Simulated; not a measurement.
Reactions of Br2FGa, SMILES `[F][Ga]([Br])[Br]`.

Program: an electronic-structure code. Geometries: PBE0-D4/def2-TZVP. ΔE: electronic, gas phase. CBS: MP2 limit from def2 TZ/QZ plus the TZ coupled-cluster correction, frozen cores. This one scheme is used for every species, atoms too. Functionals use def2-TZVPP. No spin–orbit coupling; open shells (•) take unrestricted orbitals. Spin–orbit coupling would lower the free atoms: clearly for Br. Elements past krypton have def2 core potentials. For Br, Ga, Zr outer-core shells are correlated without core-valence functions, so the limit isn't a true one: a few kJ/mol of doubt a bond, and 10 to 20 or more in all where bonds break to atoms. Scalar relativity is left out up to krypton. Each species was taken in one conformer, which may not be the lowest.

```csv
reaction,r2SCAN-D4 (kcal/mol),LDA (SPW92) (kcal/mol),CCSD(T)/CBS(def2) (kcal/mol)
`[F][Ga]([Br])[Br]` + HCl → `[Cl][Ga]([Br])[Br]` + H–F,-7.3,-8.0,-9.2
`[F][Ga]([Br])[Br]` → Br• + `[F][Ga][Br]`•,87.7,98.8,92.9
`[F][Ga]([Br])[Br]` + `CNC` → `C[N](C)[Ga]([Br])[Br]` + H–F,7.9,3.5,3.2
`[F][Ga]([Br])[Br]` + HCl → `[F][Ga]([Cl])[Br]` + HBr,2.7,2.7,3.1
`[F][Ga]([Br])[Br]` + `C=NBF` → `[Br][GaH][Br]` + `C=NB(F)F`,-14.5,-16.2,-15.0
`[F][Ga]([Br])[Br]` + `[OH][Zr]([F])([F])[SH]` → `[OH][Ga]([Br])[Br]` + `[F][Zr]([F])([F])[SH]`,-6.0,-5.8,-5.2
`[F][Ga]([Br])[Br]` + `[F][AlH][O][SiH3]` → `[SiH3][O][Ga]([Br])[Br]` + `[F][AlH][F]`,-2.9,-3.2,-5.1
`[F][Ga]([Br])[Br]` + `CNC` → `C[N](C)[Ga]([F])[Br]` + HBr,18.3,14.8,16.1
```

Largest T1 diagnostic: 0.018, for `[F][Zr]([F])([F])[SH]`.

Wall times of runs on species here (2 to 12 atoms): PBE0-D4/def2-TZVPP single point (19 runs), 0.15 to 12 s each on 2 to 4 threads, plus one NVIDIA H100 GPU for 2 of the runs; PBE0-D4/def2-TZVP vibrational analysis (19 runs), 1.2 s to 3.1 min each on 2 to 4 threads, plus one NVIDIA H100 GPU for 4 of the runs. They ran on various AMD EPYC, Arm Neoverse and Intel Xeon processors (where recorded). Some hosts and some GPUs were shared with other jobs. The program was a development build.
